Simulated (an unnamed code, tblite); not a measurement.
Removing an electron: trans-Si(OMe2)2Cl4 (C₄H₁₂Cl₄O₂Si). Total charge 0; singlet. Geometry: r2SCAN-D4/def2-SVP. The unnamed code, gas phase; energy differences of separate SCF runs; the oxidised species was run as a doublet alone.

```xyz
23

Si   -0.0584   -0.0452    0.0324
O    -0.6344    1.4664    1.1696
C    -0.6099    2.8334    0.7174
C    -0.7413    1.3608    2.6020
H    -0.6326    2.8179   -0.3756
H     0.3072    3.3240    1.0770
H    -1.5064    3.3344    1.1121
H     0.1671    1.7693    3.0702
H    -1.6338    1.9227    2.9150
H    -0.8542    0.3010    2.8461
O     0.4804   -1.5853   -1.0837
C     1.8529   -1.8571   -1.4246
C    -0.4484   -2.2957   -1.9244
H     2.4807   -1.3598   -0.6804
H     2.0662   -1.4672   -2.4314
H     2.0006   -2.9467   -1.3838
H    -0.3626   -1.9298   -2.9588
H    -0.2062   -3.3672   -1.8632
H    -1.4530   -2.1101   -1.5349
Cl    1.3426   -0.7022    1.5616
Cl   -1.4454    0.6228   -1.5046
Cl    1.5053    1.1835   -0.8584
Cl   -1.6166   -1.2698    0.9204
```

The xTB rows come from tblite. Correlated methods freeze 31 core orbitals. Single mean-field runs in def2-TZVP are fitted with def2-universal-jkfit.

```csv
level,−HOMO (eV),vertical IE (eV),−LUMO (eV),HOMO–LUMO gap (eV)
GFN1-xTB,11.33,13.41,4.39,6.94
GFN2-xTB,10.91,13.23,4.43,6.48
PBE-D4/def2-TZVP,5.87,8.42,1.56,4.31
PBE0-D4/def2-TZVP,7.23,9.00,0.58,6.65
B2PLYP/def2-TZVP,–,9.04,–,–
```

 Raw xTB energy differences between charge states are shifted by several eV; the methods need an empirical correction for them.

Cost: timed runs behind this (inputs of 23 atoms), on AMD EPYC 7R13, plus one NVIDIA H100 GPU for 6 of the runs. Of these: PBE0-D4/def2-TZVP single point in the unnamed code (2 runs), 3.4 to 4.9 s each on one NVIDIA H100 GPU, with 2 threads. The times give a sense of scale. The hosts and some GPUs were shared, and the unnamed code was a development build.
